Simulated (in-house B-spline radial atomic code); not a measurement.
Ionisation energies along the 28-electron series, configuration [Ar] 3d10, as differences of self-consistent energies. NIST's values go from ground level to ground level; the uncertainty of those that are theory runs from under 0.1 % in few-electron ions to several per cent in heavy many-electron ones. Computed with a B-spline radial code for spherical atoms: non-relativistic Hartree-Fock, average of the configuration, point nuclei.

This level leaves out relativity, spin-orbit splitting included, which matters for heavy ions.

```tsv
ion	configuration after	ionisation energy (eV)	IE/(q+1)² (eV)	-ε less Coulomb ΔSCF (eV)	tabulated value (eV)	tabulated kind	computed minus tabulated (eV)
Md73+	[Ar] 3d9	9468.0	1.729	3.9146	9430	tabulated theory	38
No74+	[Ar] 3d9	9710.2	1.7263	3.9152	9680	tabulated theory	30
Lr75+	[Ar] 3d9	9955.4	1.7236	3.9157	9920	tabulated theory	35
Rf76+	[Ar] 3d9	10203.6	1.721	3.9162	10170	tabulated theory	34
Db77+	[Ar] 3d9	10454.8	1.7184	3.9167	10420	tabulated theory	35
Sg78+	[Ar] 3d9	10709.0	1.7159	3.9173	10680	tabulated theory	29
```

Run times: 12 timed runs behind this took 0.03 to 0.1 s of wall time each (median 0.05 s), on one thread (processor not recorded).
